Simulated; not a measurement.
All-electron atom: the neodymium ion Nd3+ in [Xe] 4f2.75 5d0.25 (fractional occupations, a model configuration). All-electron calculation, scalar-relativistic Kohn-Sham, exchange-only PBE, spin-unpolarised, spherical densities, point nucleus. Program: a radial shooting solver on a logarithmic mesh with Libxc functionals.

Radial electron density D(r) = 4 pi r^2 rho(r):

```
   r/bohr * D(r) (the largest magnitude, 104, reaches the edge; | marks zero)
0.0008355 |*
0.0009726 | *
 0.001132 | *
 0.001318 |  *
 0.001535 |  *
 0.001786 |   *
  0.00208 |    *
 0.002421 |      *
 0.002819 |        *
 0.003281 |          *
  0.00382 |            *
 0.004447 |               *
 0.005177 |                  *
 0.006027 |                      *
 0.007016 |                          *
 0.008168 |                              *
 0.009509 |                                  *
  0.01107 |                                     *
  0.01289 |                                       *
    0.015 |                                         *
  0.01747 |                                         *
  0.02033 |                                        *
  0.02367 |                                      *
  0.02756 |                                     *
  0.03208 |                                    *
  0.03735 |                                     *
  0.04348 |                                         *
  0.05062 |                                              *
  0.05892 |                                                   *
   0.0686 |                                                      *
  0.07986 |                                                      *
  0.09297 |                                                  *
   0.1074 |                                            *
    0.125 |                                        *
   0.1455 |                                        *
   0.1694 |                                            *
   0.1972 |                                               *
   0.2296 |                                             *
   0.2673 |                                     *
   0.3111 |                           *
   0.3622 |                   *
   0.4217 |                 *
   0.4909 |                   *
   0.5715 |                    *
   0.6653 |                  *
   0.7745 |             *
   0.9017 |         *
     1.05 |      *
    1.222 |     *
    1.423 |    *
    1.656 |   *
    1.928 | *
    2.245 |*
    2.613 |*
    3.042 *
    3.541 *
    4.123 *
    4.799 *
    5.587 *
    6.505 *
```

D(r) has 4 maxima, at r = 0.0164, 0.0731, 0.205, 0.562 bohr, and minima at 0.0316, 0.134, 0.412 bohr, inside which lie 1.95, 11.13, 29.10 electrons.

The calculation behind this took 0.14 s of wall time on one thread of Arm Neoverse V2. The host was shared with other jobs.
